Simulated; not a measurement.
`[SiH3][GeH2][B](Cl)Cl` + `CCl` → `CB(Cl)Cl` + `[SiH3][GeH2][Cl]`  (formal exchange of groups at a B–Ge bond)

Gas-phase electronic energies from the program, PBE0-D4/def2-TZVP geometries. CCSD(T)/CBS adds triple-zeta CCSD(T) − MP2 to the extrapolated MP2 energy (def2 sets, frozen cores). This one scheme is used for every species. Functionals use def2-TZVPP. B3LYP here is the variant with VWN-RPA as its local correlation; programs differ in this. For Ge outer-core shells are correlated without core-valence functions, which leaves a few kJ/mol of doubt a bond. Scalar relativity is left out up to krypton. Each species was taken in one conformer, which may not be the lowest.

`[SiH3][GeH2][B](Cl)Cl`:

```xyz
10

Si    0.220   -1.003   -1.389
Ge   -0.867    0.019    0.471
B     0.490    1.278    1.374
Cl    1.568    0.683    2.608
Cl    0.644    2.936    0.860
H    -0.710   -1.923   -2.095
H     1.400   -1.773   -0.915
H     0.678    0.047   -2.337
H    -1.331   -1.072    1.450
H    -2.092    0.806   -0.026
```

`CCl`:

Z-matrix (Å, degrees):
```
C
Cl 1 1.773
H 1 1.088 2 108.6
H 1 1.087 2 108.7 3 -120.0
H 1 1.088 2 108.7 3 120.0
```

`CB(Cl)Cl`:

Z-matrix (Å, degrees):
```
C
B 1 1.552
H 1 1.098 2 107.7
H 1 1.091 2 112.5 3 117.4
H 1 1.091 2 112.5 3 -117.5
Cl 2 1.751 1 121.2 3 -88.9
Cl 2 1.751 1 121.2 3 89.1
```

`[SiH3][GeH2][Cl]`:

```xyz
8

Si    0.526   -1.031   -0.458
Ge   -0.479    1.012    0.235
Cl   -0.774    0.856    2.377
H     0.760   -0.997   -1.926
H    -0.386   -2.153   -0.124
H     1.819   -1.196    0.250
H    -1.871    1.260   -0.369
H     0.406    2.250    0.016
```

| level | ΔE (kcal/mol) | difference from CCSD(T)/CBS |
| --- | --- | --- |
| PBE-D4 | -33.9 | 1.3 |
| r2SCAN-D4 | -36.8 | -1.6 |
| B3LYP-D4 | -36.4 | -1.2 |
| ωB97X-V | -36.9 | -1.7 |
| ωB97M-V | -37.5 | -2.3 |
| B2PLYP | -37.1 | -1.9 |
| PBE | -34.4 | 0.8 |
| r2SCAN | -37.0 | -1.8 |
| PBE0 | -36.2 | -1.0 |
| B3LYP | -37.1 | -1.9 |
| SCS-MP2/def2-TZVPP | -36.8 | -1.6 |
| CCSD/def2-TZVPP | -36.6 | -1.4 |
| CCSD(T)/def2-TZVPP | -35.7 | -0.5 |
| HF/def2-QZVPP | -42.0 | -6.8 |
| MP2/def2-QZVPP | -36.6 | -1.4 |
| SCS-MP2/def2-QZVPP | -36.8 | -1.6 |
| CCSD(T)/CBS | -35.2 | 0 |

Largest T1 diagnostic among the species: 0.013.

In def2-TZVPP, CCSD(T) changes the Hartree–Fock value by +6.1 kcal/mol (the triples alone add +1.0 kcal/mol) and MP2 changes it by +5.0 kcal/mol. From PBE to PBE0 (25 % exact exchange), in def2-TZVPP and without D4, ΔE moves by −1.8 kcal/mol.

CCSD(T)/CBS has its own doubt, a few kJ/mol and more with outer-core shells, so smaller differences from it don't rank the levels.

Wall times of runs on species here (5 to 10 atoms): PBE0-D4/def2-TZVPP single point (4 runs), 1.3 to 6.5 s each on 2 to 4 threads, plus one NVIDIA H100 GPU for one of the runs; wB97X-V/def2-TZVPP single point (4 runs), 2.8 to 19 s each on 2 to 4 threads, plus one NVIDIA H100 GPU for one of the runs; MP2/def2-QZVPP single point (3 runs), 3.6 to 39 s each on 2 to 4 threads, plus one NVIDIA H100 GPU for one of the runs; PBE0-D4/def2-TZVP vibrational analysis (3 runs), 16 s to 3.4 min each on 2 to 4 threads. They ran on AMD EPYC 7R13 or Arm Neoverse V1 (where recorded). Some hosts and some GPUs were shared with other jobs. The program was a development build.
